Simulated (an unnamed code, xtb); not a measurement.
Molecule: sum formula VO$_{2}$Cl, charge 0, multiplicity 1. SMILES: [Cl][V](=[O])=[O]

Atoms: V1, O2, O3, Cl4. Bonds: V1-O2, V1-O3, V1-Cl4.

Optimised bond lengths (Å) and angles (degrees) at several levels: GFN-FF with xtb; GFN2-xTB with xtb; B3LYP-D3(BJ)/def2-TZVP with the unnamed code.

```tsv
coordinate	GFN-FF	GFN2-xTB	B3LYP-D3(BJ)/def2-TZVP
V1-O2	1.578	1.527	1.581
V1-Cl4	2.135	2.035	2.186
O2-V1-O3	126.4	110.8	110.5
O2-V1-Cl4	116.8	104.8	118.8
```
